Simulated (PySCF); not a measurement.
# How a change of structure moves an absorption spectrum

Computed with TDDFT wB97X-D/def2-SVPD, vertical, gas phase, core orbitals frozen in the response (PySCF 2.14.0, density-fitted response routines). Geometries: GFN2-xTB; one conformer of each isolated species. Triplets are in the Tamm–Dancoff approximation. 'Strongest' means the level of largest summed f among the lowest 8 singlets; it needn't be the same kind of state in each.

Parent: `COC[SiH]1COC1`, with lowest singlet excitation energy 6.66 eV, oscillator strength of the strongest level 0.10, LUMO energy 1.94 eV, energy of the strongest computed level 7.58 eV. Its spectrum: 6.66 eV (f 0.002); 6.84 eV (f 0.001); 7.06 eV (f 0.006); 7.17 eV (f 0.007); 7.44 eV (f 0.010).

Shifts from the parent:

| change | SMILES | Δ S1 (eV) | Δ f (strongest) | Δ LUMO (eV) | Δ strongest (eV) |
| --- | --- | --- | --- | --- | --- |
| O replaced by S | COC[SiH]1CSC1 | -1.94 | -0.06 | -0.50 | -0.87 |
| H on C replaced by F | CO[C@@H](F)[SiH]1COC1 | -0.01 | -0.02 | -0.16 | +0.15 |
| C replaced by Si | CO[SiH2][SiH]1COC1 | -1.03 | +0.05 | -1.02 | -0.62 |
| CH2 replaced by C=O | O=COC[SiH]1COC1 | -0.68 | -0.08 | -0.88 | -0.10 |
| CH2 replaced by C=O | COC[Si@H]1COC1=O | -1.81 | -0.03 | -0.94 | -0.95 |
| C replaced by Si | COC[Si@H]1CO[SiH2]1 | -0.32 | -0.01 | -0.56 | -0.67 |
| Si replaced by C | COCC1COC1 | +0.47 | -0.06 | +0.36 | +0.80 |

Task: Predict the same shifts for this change: C replaced by Si (`[SiH3]OC[SiH]1COC1`).

Result: Δ lowest singlet excitation energy -0.03 eV, Δ oscillator strength of the strongest level +0.07, Δ LUMO energy -0.44 eV, Δ energy of the strongest computed level +0.03 eV. Spectrum: 187 nm (f 0.003); 182 nm (f 0.008); 181 nm (f 0.004); 175 nm (f 0.006); 170 nm (f 0.011). S1 falls most with O replaced by S (-1.94 eV), and it rises most with Si replaced by C (+0.47 eV). S1 is simply the lowest singlet of each species and needn't be the same kind of state throughout. Over these 8 changes the shifts of S1 and of the HOMO–LUMO gap correlate with r = 0.82.

Lowest levels of each derivative:
- `COC[SiH]1CSC1`: 4.72 eV (f 0.000); 5.90 eV (f 0.026); 6.33 eV (f 0.011)
- `CO[C@@H](F)[SiH]1COC1`: 6.65 eV (f 0.001); 6.84 eV (f 0.001); 7.00 eV (f 0.008)
- `CO[SiH2][SiH]1COC1`: 5.63 eV (f 0.004); 5.66 eV (f 0.012); 6.18 eV (f 0.007)
- `[SiH3]OC[SiH]1COC1`: 6.63 eV (f 0.003); 6.82 eV (f 0.008); 6.83 eV (f 0.004)
- `O=COC[SiH]1COC1`: 5.98 eV (f 0.003); 6.57 eV (f 0.001); 6.75 eV (f 0.009)
- `COC[Si@H]1COC1=O`: 4.85 eV (f 0.006); 6.03 eV (f 0.024); 6.45 eV (f 0.022)
- `COC[Si@H]1CO[SiH2]1`: 6.34 eV (f 0.067); 6.39 eV (f 0.018); 6.53 eV (f 0.005)
- `COCC1COC1`: 7.12 eV (f 0.001); 7.50 eV (f 0.017); 7.68 eV (f 0.016)

Without π bonds the low states are Rydberg-like; a valence basis with one diffuse set may place them up to an eV too high.

Timing: 9 timed runs behind this (TDDFT wB97X-D/def2-SVPD; inputs of 16 to 17 atoms) took 35 s to 2.4 min of wall time each (median 2.1 min), on one thread of various AMD EPYC, Arm Neoverse and Intel Xeon processors. The hosts were shared with other jobs, which can slow a run.
